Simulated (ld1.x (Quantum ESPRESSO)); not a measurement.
## An all-electron radial function and its pseudo partner (curium (Cm))

Columns: radius, all-electron u(r) and pseudo u(r) of the 6d shell (level -2.18 eV) of curium in the configuration [Xe] 4f14 5d10 5f7 6s2 6p6 6d1 7s2 7p0; LDA (PZ), scalar-relativistic, PAW scheme, ld1.x (Quantum ESPRESSO) 7.5.

```csv
r (bohr),all-electron,pseudo
0.185,-0.0958,-0.0009
0.370,-0.0292,-0.0067
0.555,0.2305,-0.0217
0.740,0.2225,-0.0489
0.925,0.0571,-0.0894
1.110,-0.1369,-0.1423
1.295,-0.3028,-0.2052
1.480,-0.4260,-0.2738
1.665,-0.5095,-0.3432
1.850,-0.5607,-0.4083
2.035,-0.5877,-0.4645
2.220,-0.5971,-0.5080
2.405,-0.5941,-0.5368
2.590,-0.5827,-0.5507
2.775,-0.5656,-0.5509
2.960,-0.5449,-0.5401
3.145,-0.5220,-0.5213
3.330,-0.4978,-0.4980
3.515,-0.4730,-0.4731
3.700,-0.4482,-0.4482
3.885,-0.4237,-0.4237
4.070,-0.3997,-0.3997
4.255,-0.3764,-0.3764
4.440,-0.3538,-0.3538
4.625,-0.3322,-0.3322
4.810,-0.3115,-0.3115
```

(1) How many radial nodes do the two functions have?

(2) At about which radius was the pseudo-wave matched?

(3) Where does each function peak?

(4) Is the pseudo-wave norm-conserving?

Answers

(1) The all-electron 6d function has n − l − 1 = 3 (the table is too coarse to show those close to the nucleus); the pseudo-wave has 0, since the states of the same l below it are removed with the core.

(2) 3.70 bohr. The columns agree to 0.0005 from 3.33 bohr on; several derivatives are matched, so the curves merge somewhat inside the radius.

(3) Outermost all-electron maximum near 2.22 bohr, pseudo maximum near 2.77 bohr (to the table’s step).

(4) No, it belongs to a PAW set: the norm inside the radius is not constrained, and the difference is carried by the augmentation charge.

Timing: the calculation behind this needed 4.7 s (wall time) on one thread (processor not recorded).
